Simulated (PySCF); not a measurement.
## Bond curve of RaH

Set-up: basis Ra cc-pVTZ-X2C, H cc-pVTZ-DK; spin-free X2C with a Gaussian nucleus; PySCF 2.14. Energies in eV from Ra + H in their ground configurations at the same level. State: ²Σ⁺ (doublet), unpaired electrons σ ↑.

| R (Å) | B2PLYP | UHF-CCSD | UHF |
| --- | --- | --- | --- |
| 2.004 | -1.253 |  | -0.736 |
| 2.097 | -1.441 | -1.493 | -0.982 |
| 2.190 | -1.552 | -1.601 | -1.141 |
| 2.260 | -1.595 | -1.641 | -1.215 |
| 2.330 | -1.610 | -1.654 | -1.257 |
| 2.400 | -1.603 | -1.644 | -1.272 |
| 2.493 | -1.565 | -1.604 | -1.259 |
| 2.610 | -1.484 | -1.521 | -1.202 |
| 2.749 | -1.354 | -1.388 | -1.090 |
| 2.936 | -1.151 |  | -0.897 |

Put a parabola through the three lowest points of the B2PLYP curve and estimate Re, k and ωe (reduced mass 1.003 u; 1 eV/Å² = 0.16022 mdyn/Å; ωe = 1302.8·√(k/μ) cm⁻¹).

Through R = 2.26, 2.33, 2.4 Å the second-order coefficient is 2.24 eV/Å², so Re ≈ 2.343 Å, k ≈ 0.719 mdyn/Å and ωe ≈ 1103 cm⁻¹. A polynomial fit of higher order to the unrounded B2PLYP energies gives Re = 2.340 Å, k = 0.721 mdyn/Å, ωe = 1104 cm⁻¹; anharmonicity and rounding make the difference.

The higher-order fit for each curve: B2PLYP: Re = 2.340 Å, ωe = 1104 cm⁻¹, De = 1.61 eV; UHF-CCSD: Re = 2.333 Å, ωe = 1110 cm⁻¹, De = 1.65 eV; UHF: Re = 2.412 Å, ωe = 1082 cm⁻¹, De = 1.27 eV.

Correlated steps freeze 34 core orbitals. Spin–orbit coupling is left out. B2PLYP dipoles, levels and charges come from its SCF part alone. The state is the lowest determinant that a PBE0 search found; another state may lie lower at other levels.
